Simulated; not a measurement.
Candidate structures and what became of them. SiH2F. Multiplicity 2 throughout.

Level of theory: PBE/def2-TZVP, unrestricted.

|  | start | first stationary point | final structure | point group | ΔE (kcal/mol) |
|---|---|---|---|---|---|
| A | T-shaped, trans H/H | first-order saddle (C2v; trigonal planar; against the end: sorted bond angles differing by up to 18°) | same bonds, pyramidal, angles summing to 327° | Cs | 0.0 |
| B | T-shaped, trans F/H | first-order saddle (Cs; T-shaped, trans F/H; against the end: H–Si 1.51/1.60 against 1.50 Å; sorted bond angles differing by up to 61°, perhaps another electronic state) | same bonds, pyramidal, angles summing to 327° | Cs | 0.0 |
| C | trigonal planar | first-order saddle (C2v; trigonal planar; against the end: sorted bond angles differing by up to 18°) | same bonds, pyramidal, angles summing to 327° | Cs | 0.0 |
| D | pyramidal, angles summing to 284° | minimum | same bonds, pyramidal, angles summing to 327° | Cs | 0.0 |

A symmetric start tends to keep its symmetry and may stop on a saddle point; such points were followed down their imaginary modes. ΔE is the electronic energy of the final structure above the lowest one found. Bonds are judged by distance (1.2 times the sum of covalent radii, 1.32 for bridging hydrogen, 1.5 where pieces are held stiffly; atoms across a flat four-ring of two O, N, S or halogen bridges, and doubly bridged s-block atoms, are not joined). A few starts can't show that the lowest structure is among them.
